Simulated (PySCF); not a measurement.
# Relatives of cyclohexane: ionisation energy (adiabatic, 0 K with zero-point energy, eV)

Energies: ωB97X-D3(BJ)/ma-def2-TZVP (PySCF, density fitting, integration grid level 2) on PBE0-D3(BJ)/def2-SVP structures. The prefix ma- adds one diffuse s and one diffuse p function on all atoms but H. ωB97X-D3(BJ) is ωB97X-V with D3(BJ) in place of VV10. Zero-point energies come from unscaled PBE0-D3(BJ)/def2-SVP harmonic frequencies.

Starting point: cyclohexane, `C1CCCCC1` (C6H12), 9.82.

```
                            molecule  value  change
                 NN1CCCCC1 (C5H12N2)   7.00   -2.83
        pyrrolidine, C1CCNC1 (C4H9N)   7.90   -1.92
tetrahydrothiophene, C1CCSC1 (C4H8S)   8.34   -1.48
    tetrahydrofuran, C1CCOC1 (C4H8O)   9.28   -0.54
```

Gas phase, one low conformer a species, no spin-orbit coupling; the best conformer of a species may have been missed, which can turn small differences round.

How does the value change on going from the starting point to cyclobutane, `C1CCC1` (C4H8)?

It falls by 0.13 to 9.69.

Differences come from unrounded values, so a last digit can differ from that of the printed terms.

Cost: 6 timed runs behind this (inputs of 12 to 19 atoms) took 8 to 56 min of wall time each (median 14 min), on one thread of various Arm Neoverse and Intel Xeon processors. The hosts were shared with other jobs.
